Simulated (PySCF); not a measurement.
Level of theory: core-valence-separated Tamm–Dancoff BHandHLYP/aug-pcX-1 (pcseg-1 on H, def2-SVPD on Si) in PySCF, non-relativistic, gas phase, PBE0-D3(BJ)/def2-SVP geometry. No empirical shift is added; at this level the pattern usually sits a few eV under experiment.

Main lines of an unknown, eV (oscillator strength): C K: 282.5 (0.056), 282.9 (0.049), 283.0 (0.057), 284.2 (0.068), 285.6 (0.009); O K: 532.9 (0.013), 533.4 (0.011), 534.3 (0.004), 534.9 (0.003), 535.3 (0.014). Listed: the first five lines at most of each edge with a tenth or more of its strongest line's intensity; roots within 0.03 eV on the same or equivalent atoms are summed. Only the lowest roots were sought, and the top ones are left out.

Question: Which candidate gives them?
A. `CO[SiH]1CC=CC1`
B. `C=C(OC)[C@H]1[SiH2]C1`
C. `C=C/C=C/O[SiH2]C`
D. `C=C/C=C/CO[SiH3]`

Answer: C. 

- `C=C/C=C/O[SiH2]C`: C K: 282.5 (0.056), 282.9 (0.049), 283.0 (0.057), 284.2 (0.068), 285.6 (0.009); O K: 532.9 (0.013), 533.4 (0.011), 534.3 (0.004), 534.9 (0.003), 535.3 (0.014). First C line listed at 282.5 eV, hole on the terminal =CH2 carbon (1s→π*); first O line listed at 532.9 eV, hole on the silyl ether oxygen.
- `C=C(OC)[C@@H]1C[SiH2]1`: C K: 283.2 (0.048), 284.7 (0.027), 284.7 (0.073), 284.9 (0.036), 285.6 (0.021); O K: 533.9 (0.013), 534.3 (0.017), 534.5 (0.002), 535.0 (0.002), 535.4 (0.004). First C line listed at 283.2 eV, hole on the terminal =CH2 carbon (1s→π*); first O line listed at 533.9 eV, hole on the ether oxygen.
- `C=C/C=C/CO[SiH3]`: C K: 282.3 (0.056), 282.4 (0.060), 282.7 (0.031), 282.8 (0.079), 285.8 (0.009); O K: 532.4 (0.007), 533.3 (0.019), 533.9 (0.010), 534.2 (0.003), 534.3 (0.009). First C line listed at 282.3 eV, hole on the terminal =CH2 carbon (1s→π*); first O line listed at 532.4 eV, hole on the silyl ether oxygen.
- `CO[SiH]1CC=CC1`: C K: 282.9 (0.124), 285.8 (0.020), 285.9 (0.014), 286.0 (0.025), 286.3 (0.018); O K: 532.9 (0.009), 533.6 (0.008), 533.8 (0.009), 534.0 (0.012), 534.7 (0.005). First C line listed at 282.9 eV, hole on the alkene CH carbon; first O line listed at 532.9 eV, hole on the silyl ether oxygen.

One conformer each; other structures than these candidates weren't tested.

The values belong to the conformer `[CH2:1]=[CH:2]/[CH:3]=[CH:4]/[O:5][SiH2:6][CH3:7]`: C1–C2–C3–C4 180°, C3–C4–O5–Si6 180°, C4–O5–Si6–C7 180°.

Run times: 4 timed runs behind this (inputs of 17 atoms) took 25 to 42 s of wall time each, on one thread of Arm Neoverse V1 or Arm Neoverse V2. The hosts were shared, so the times are rough.
